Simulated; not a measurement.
Input: A basis named .json is the Basis Set Exchange file of that set.

Input:
```yaml
crystal:
  periodic: [false, false, false]
  atoms:
    - {symbol: Bi, position_ang: [0.00000000, -0.00000000, 0.00000000]}
    - {symbol: F, position_ang: [-1.73297608, -1.14048650, 0.05547693]}
    - {symbol: F, position_ang: [-0.05353946, 1.99693961, 0.56245796]}
    - {symbol: F, position_ang: [1.78651554, -0.85645311, -0.61793489]}
basis:
  gaussian:
    orbitals: def2-QZVPPD.json
    fitting: {mean_field: def2-universal-jkfit, correlation: def2-QZVPPD-RIFIT.json}
magnetization: {spin_polarized: true, initial_magnetization: 2}
correlation: {method: mp2, electrons: outside_noble_gas}
```

What final total energy does it print?

-512.90455 Eh (RI-MP2/def2-QZVPPD). The basis has 286 functions.
